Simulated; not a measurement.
Reactions of `[OH][GeH]([SiH3])[SH]`.

Gas-phase electronic energies from the program, PBE0-D4/def2-TZVP geometries. CCSD(T)/CBS is the MP2 limit (def2-TZVPP, def2-QZVPP) plus CCSD(T) − MP2 in def2-TZVPP, frozen cores. This one scheme is used for every species. Functionals use def2-TZVPP. Elements past krypton have def2 core potentials. For As, Br, Ga, Ge, In, Mg outer-core shells are correlated without core-valence functions, which leaves a few kJ/mol of doubt a bond. Scalar relativity is left out up to krypton. One conformer a species, not always the lowest.

```csv
reaction,ωB97X-V (kJ/mol),PBE0-D4 (kJ/mol)
`[OH][GeH]([SiH3])[SH]` + `FCO[SiH2]Br` → `[OH][GeH]([SH])[CH2]F` + `[SiH3]O[SiH2]Br`,-104,-93
`[OH][GeH]([SiH3])[SH]` + arsine → `[SiH3][AsH2]` + `[OH][GeH2][SH]`,-11,-10
`[OH][GeH]([SiH3])[SH]` + `[OH][Mg][O][SiH3]` → `[SiH3][O][Mg][O][SiH3]` + `[OH][GeH2][SH]`,-101,-88
`[OH][GeH]([SiH3])[SH]` + `[OH][Ga]([Cl])[Cl]` → `[SiH3][O][Ga]([Cl])[Cl]` + `[OH][GeH2][SH]`,-79,-64
`[OH][GeH]([SiH3])[SH]` + `[NH2][In]([OH])[SH]` → `[NH2][In]([SH])[O][SiH3]` + `[OH][GeH2][SH]`,-88,-73
`[OH][GeH]([SiH3])[SH]` + H₂O → `[OH][GeH]([OH])[SiH3]` + H₂S,21,32
`[OH][GeH]([SiH3])[SH]` + `[SH][AlH][SH]` → `[SiH3][S][AlH][SH]` + `[OH][GeH2][SH]`,-42,-39
`[OH][GeH]([SiH3])[SH]` + `[CH3][AlH][S][SiH3]` → `[SiH3][CH2][AlH][S][SiH3]` + `[OH][GeH2][SH]`,8,13
`[OH][GeH]([SiH3])[SH]` + `[CH3][GeH2][F]` → `[OH][GeH]([F])[SiH3]` + `[CH3][GeH2][SH]`,0,2
`[OH][GeH]([SiH3])[SH]` + `CCN` → `[OH][GeH2][SiH3]` + `NCCS`,107,110
```

Question: Give the CCSD(T)/CBS values in the same order. (Best estimate.)

Answer: Computed: -112, -11, -106, -78, -89, 28, -43, 8, 2, 110 kJ/mol.

Largest T1 diagnostic: 0.015, for `[NH2][In]([OH])[SH]`.

Wall times of runs on species here (3 to 14 atoms): PBE0-D4/def2-TZVPP single point (26 runs), 0.2 to 15 s each on 2 to 4 threads; PBE0-D4/def2-TZVP vibrational analysis (21 runs), 0.8 s to 5.4 min each on 2 to 4 threads, plus one NVIDIA H100 GPU for one of the runs. They ran on various AMD EPYC, Arm Neoverse and Intel Xeon processors (where recorded). Some hosts and some GPUs were shared with other jobs. The program was a development build.
